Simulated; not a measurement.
Coupled-cluster diagnostics for Ag(NCMe)Cl (C2H3AgClN).

Geometry of the singlet (r2SCAN-D4/def2-SVP):

```xyz
8

Ag    1.932   -0.295    2.061
C    -0.250    0.040   -0.265
C    -1.233    0.188   -1.315
Cl    3.481   -0.534    3.706
N     0.538   -0.080    0.577
H    -2.194   -0.241   -0.994
H    -0.895   -0.332   -2.224
H    -1.378    1.254   -1.547
```

In the def2 sets Ag takes a core potential; there is no spin–orbit coupling. Correlated methods freeze 8 core orbitals; core or outer-core shells of Ag are correlated, in sets that lack core-valence functions.

Task: Estimate the CCSD(T) correlation energy, the shares of MP2 and (T), T1 and the reference's ⟨S²⟩ for: charge 0, singlet, own geometry in def2-SVP; and the rough time on 2 threads of Intel Xeon 6975P-C on a shared host.

Result: 
```csv
state,basis,correlation (eV),MP2 share (%),(T) share (%),T1,⟨S²⟩ (pure),wall time
"charge 0, singlet, own geometry",def2-SVP,-25.956,95.4,3.2,0.017,0.00 (0.00),11 s
```
Customary marks for T1 are 0.02 (closed shells), 0.045 (open shells) and about 0.05 (3d metals). T1 stays under 0.02 throughout.
